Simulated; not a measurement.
Family: Si29H36 with surface Si-H replaced by Si-Br. Isolated molecules, 0 K electronic values unless said otherwise. Each species was relaxed from one start; no search for lower structures was made at this level. Quantity: redistribution energy (mixed species minus the weighted end members). Level 1: PBE-D3(BJ)/def2-SVP. Level 2: PBE0-D3(BJ)/def2-SVP // PBE-D3(BJ)/def2-SVP.

| case | level 1 (kcal/mol) | level 2 (kcal/mol) |
|---|---|---|
| 4 of 12 monohydride sites: Si29H32(Br)4 nanodot, groups spread as far apart as possible | -3.6 | -3.9 |
| 6 of 12 monohydride sites: Si29H30(Br)6 nanodot, groups spread as far apart as possible | -3.5 | -3.8 |
| 9 of 12 monohydride sites: Si29H27(Br)9 nanodot, groups spread as far apart as possible | -2.1 | -2.2 |
| 2 of 12 monohydride sites: Si29H34(Br)2 nanodot, groups spread as far apart as possible | -1.7 | withheld |
| 1 of 12 monohydride sites: Si29H35(Br)1 nanodot, groups spread as far apart as possible | -0.9 | -1.0 |

### Question
Fit level 2 = a + b·x to the 4 complete rows by least squares, with x = level 1 in kcal/mol. Give a, b and the rms residual, and predict the withheld value.

### Answer
Means of the 4 rows: x̄ = -2.525, ȳ = -2.725 kcal/mol. Σ(x − x̄)² = 4.9275 and Σ(x − x̄)(y − ȳ) = 5.3375, so b = 1.083 and a = ȳ − b·x̄ = 0.01 kcal/mol. The rms residual is 0.04 kcal/mol. At x = -1.7 the line gives -1.8 kcal/mol. The run for 2 of 12 monohydride sites: Si29H34(Br)2 nanodot, groups spread as far apart as possible gave -2.0 kcal/mol, so the line is off by 0.2 kcal/mol, more than twice the rms residual.

Codes: unnamed code.
